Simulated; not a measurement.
The numbers below are computed, except where a source is named.
All-electron atom: the actinium ion Ac75+ in [Ne] 3s2 3p1 3d1 (not the ground configuration).

Level of theory: Dirac Kohn-Sham, PBEsol, spin-unpolarised, spherical densities, point nucleus; open shells fill j = l - 1/2 first (a radial shooting solver on a logarithmic mesh with Libxc functionals).

Energy parts (hartree):
part                       energy
total                 -18382.9954
kinetic                23335.0198
electron-nucleus      -42959.7315
Hartree                 1438.9966
exchange-correlation    -197.2804

Orbitals (lengths in bohr, moments of r in powers of bohr):
orbital  occ.  eigenvalue (hartree)      <r^2>       <r^4>
1s1/2       2             -4185.014  0.0002865   2.321e-07
2s1/2       2             -969.6472   0.004153  0.00003042
2p1/2       2             -946.4013   0.002873  0.00001744
2p3/2       4             -823.9318   0.003981  0.00003071
3s1/2       2             -391.7871    0.02377   0.0008366
3p1/2       1             -383.3164    0.02102   0.0006844
3p3/2       0             -350.0802    0.02550   0.0009874
3d3/2       1             -339.6890    0.01839   0.0005620
3d5/2       0             -332.2592    0.01955   0.0006259
4s1/2       0             -208.6953    0.08205    0.009293
4p1/2       0             -205.1044    0.07775    0.008499
4p3/2       0             -191.8156    0.08930     0.01112
4d3/2       0             -187.6050    0.07751    0.008693
4d5/2       0             -184.5179    0.08056    0.009352
4f5/2       0             -181.6462    0.05874    0.005127
4f7/2       0             -180.3623    0.06002    0.005326

The highest occupied level is 3d3/2 at -9243.4 eV. The configuration is held as typed, so some empty levels lie below it. Summed over all electrons, <r^2> = 0.1175 bohr^2, which gives a Langevin (diamagnetic) susceptibility term of -0.093 x 10^-6 cm^3/mol.

The run behind this needed 0.09 s (wall time) on one thread (processor not recorded).
